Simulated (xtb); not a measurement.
xtb input (GFN2-xTB):

```bash
xtb mol.xyz --gfn 2 --sp --chrg 0 --uhf 1
```
mol.xyz:
```
4

Sn    -0.13533936    -0.20004737    -0.10239354
F     -1.15516598     1.43207805    -0.02636242
F      0.45204154    -0.53904553     1.70030565
F      1.45500976     0.21834178    -1.10509022
```

Output:

```
-----------------------------------------------------------
     |                   =====================                   |
     |                           x T B                           |
     |                   =====================                   |
     |                         S. Grimme                         |
     |          Mulliken Center for Theoretical Chemistry        |
     |                    University of Bonn                     |
      -----------------------------------------------------------

   xtb is free software: you can redistribute it and/or modify it under
   the terms of the GNU Lesser General Public License as published by
   the Free Software Foundation, either version 3 of the License, or
   (at your option) any later version.

   xtb is distributed in the hope that it will be useful,
   but WITHOUT ANY WARRANTY; without even the implied warranty of
   MERCHANTABILITY or FITNESS FOR A PARTICULAR PURPOSE.  See the
   GNU Lesser General Public License for more details.

   Cite this work as:
   * C. Bannwarth, E. Caldeweyher, S. Ehlert, A. Hansen, P. Pracht,
     J. Seibert, S. Spicher, S. Grimme, WIREs Comput. Mol. Sci., 2020, 11,
     e01493. DOI: 10.1002/wcms.1493

   for GFN2-xTB:
   * C. Bannwarth, S. Ehlert and S. Grimme., J. Chem. Theory Comput., 2019,
     15, 1652-1671. DOI: 10.1021/acs.jctc.8b01176
   for GFN1-xTB:
   * S. Grimme, C. Bannwarth, P. Shushkov, J. Chem. Theory Comput., 2017,
     13, 1989-2009. DOI: 10.1021/acs.jctc.7b00118
   for GFN0-xTB:
   * P. Pracht, E. Caldeweyher, S. Ehlert, S. Grimme, ChemRxiv, 2019, preprint.
     DOI: 10.26434/chemrxiv.8326202.v1
   for GFN-FF:
   * S. Spicher and S. Grimme, Angew. Chem. Int. Ed., 2020, 59, 15665-15673.
     DOI: 10.1002/anie.202004239

   for ALPB and GBSA implicit solvation:
   * S. Ehlert, M. Stahn, S. Spicher, S. Grimme, J. Chem. Theory Comput.,
     2021, 17, 4250-4261. DOI: 10.1021/acs.jctc.1c00471

   for ddCOSMO and CPCM-X implicit solvation:
   * M. Stahn, S. Ehlert, S. Grimme, J. Phys. Chem. A,
     2023, XX, XXXX-XXXX. DOI: 10.1021/acs.jpca.3c04382

   for DFT-D4:
   * E. Caldeweyher, C. Bannwarth and S. Grimme, J. Chem. Phys., 2017,
     147, 034112. DOI: 10.1063/1.4993215
   * E. Caldeweyher, S. Ehlert, A. Hansen, H. Neugebauer, S. Spicher,
     C. Bannwarth and S. Grimme, J. Chem. Phys., 2019, 150, 154122.
     DOI: 10.1063/1.5090222
   * E. Caldeweyher, J.-M. Mewes, S. Ehlert and S. Grimme, Phys. Chem. Chem. Phys.
     2020, 22, 8499-8512. DOI: 10.1039/D0CP00502A

   for sTDA-xTB:
   * S. Grimme and C. Bannwarth, J. Chem. Phys., 2016, 145, 054103.
     DOI: 10.1063/1.4959605

   in the mass-spec context:
   * V. Asgeirsson, C. Bauer and S. Grimme, Chem. Sci., 2017, 8, 4879.
[...]
        18                         -0.1456690              -3.9639
       ...                                ...                  ...
        21                          0.3013356               8.1998
      -------------------------------------------------------------
                  HL-Gap            0.2654357 Eh            7.2229 eV
             Fermi-level           -0.4122941 Eh          -11.2191 eV

 SCC (total)                   0 d,  0 h,  0 min,  0.006 sec
 SCC setup                      ...        0 min,  0.000 sec (  3.582%)
 Dispersion                     ...        0 min,  0.000 sec (  0.648%)
 classical contributions        ...        0 min,  0.000 sec (  0.642%)
 integral evaluation            ...        0 min,  0.001 sec ( 15.888%)
 iterations                     ...        0 min,  0.003 sec ( 55.379%)
 molecular gradient             ...        0 min,  0.001 sec ( 21.671%)
 printout                       ...        0 min,  0.000 sec (  1.916%)

         :::::::::::::::::::::::::::::::::::::::::::::::::::::
         ::                     SUMMARY                     ::
         :::::::::::::::::::::::::::::::::::::::::::::::::::::
         :: total energy             -16.366559116934 Eh    ::
         :: gradient norm              0.078035557428 Eh/a0 ::
         :: HOMO-LUMO gap              7.222873930257 eV    ::
         ::.................................................::
         :: SCC energy               -16.371083930618 Eh    ::
         :: -> isotropic ES           -0.005834438926 Eh    ::
         :: -> anisotropic ES          0.002443599714 Eh    ::
         :: -> anisotropic XC         -0.003651807123 Eh    ::
         :: -> dispersion             -0.001665226643 Eh    ::
         :: repulsion energy           0.004524813684 Eh    ::
         :: add. restraining           0.000000000000 Eh    ::
         :: total charge              -0.000000000000 e     ::
         :::::::::::::::::::::::::::::::::::::::::::::::::::::

           -------------------------------------------------
          |                Property Printout                |
           -------------------------------------------------

    * Orbital Energies and Occupations

         #    Occupation            Energy/Eh            Energy/eV
      -------------------------------------------------------------
         1        2.0000           -0.9429499             -25.6590
         2        2.0000           -0.8287613             -22.5517
         3        2.0000           -0.8287613             -22.5517
         4        2.0000           -0.7555200             -20.5587
         5        2.0000           -0.5457160             -14.8497
         6        2.0000           -0.5457160             -14.8497
         7        2.0000           -0.5396754             -14.6853
         8        2.0000           -0.5338776             -14.5275
         9        2.0000           -0.5338776             -14.5275
        10        2.0000           -0.5268546             -14.3364
        11        2.0000           -0.5268161             -14.3354
Note: The following floating-point exceptions are signalling: IEEE_UNDERFLOW_FLAG IEEE_DENORMAL
normal termination of xtb
        12        2.0000           -0.5268161             -14.3354
        13        1.0000           -0.4628373             -12.5944 (HOMO)
        14                         -0.1974016              -5.3716 (LUMO)
        15                         -0.1974016              -5.3716
        16                         -0.1631810              -4.4404
        17                         -0.1456690              -3.9639
        18                         -0.1456690              -3.9639
        19                         -0.1083160              -2.9474
        20                          0.3013356               8.1998
        21                          0.3013356               8.1998
      -------------------------------------------------------------
                  HL-Gap            0.2654357 Eh            7.2229 eV
             Fermi-level           -0.4122941 Eh          -11.2191 eV

     #   Z          covCN         q      C6AA      α(0)
     1  50 Sn       2.127     0.649   417.464    43.529
     2   9 F        0.709    -0.216    11.416     3.990
     3   9 F        0.709    -0.216    11.416     3.990
     4   9 F        0.709    -0.216    11.416     3.990

 Mol. C6AA /au·bohr⁶  :        884.626912
 Mol. C8AA /au·bohr⁸  :      71042.707804
 Mol. α(0) /au        :         55.497533

Wiberg/Mayer (AO) data.
largest (>0.10) Wiberg bond orders for each atom

 ---------------------------------------------------------------------------
     #   Z sym  total        # sym  WBO       # sym  WBO       # sym  WBO
 ---------------------------------------------------------------------------
     1  50 Sn   2.670 --     4 F    0.890     3 F    0.890     2 F    0.890
     2   9 F    1.222 --     1 Sn   0.890     4 F    0.166     3 F    0.166
     3   9 F    1.222 --     1 Sn   0.890     4 F    0.166     2 F    0.166
     4   9 F    1.222 --     1 Sn   0.890     3 F    0.166     2 F    0.166
 ---------------------------------------------------------------------------

Topologies differ in total number of bonds
Writing topology from bond orders to xtbtopo.mol

molecular dipole:
                 x           y           z       tot (Debye)
 q only:       -0.473      -0.700      -0.358
   full:       -0.745      -1.101      -0.564       3.670
molecular quadrupole (traceless):
                xx          xy          yy          xz          yz          zz
 q only:       -0.329       1.925       1.214       0.985       1.457      -0.886
  q+dip:       -0.445       2.608       1.645       1.335       1.973      -1.200
   full:       -0.617       3.611       2.278       1.848       2.732      -1.661

           -------------------------------------------------
          | TOTAL ENERGY              -16.366559116934 Eh   |
          | GRADIENT NORM               0.078035557428 Eh/α |
          | HOMO-LUMO GAP               7.222873930257 eV   |
           -------------------------------------------------

------------------------------------------------------------------------
------------------------------------------------------------------------
 total:
 SCF:
```
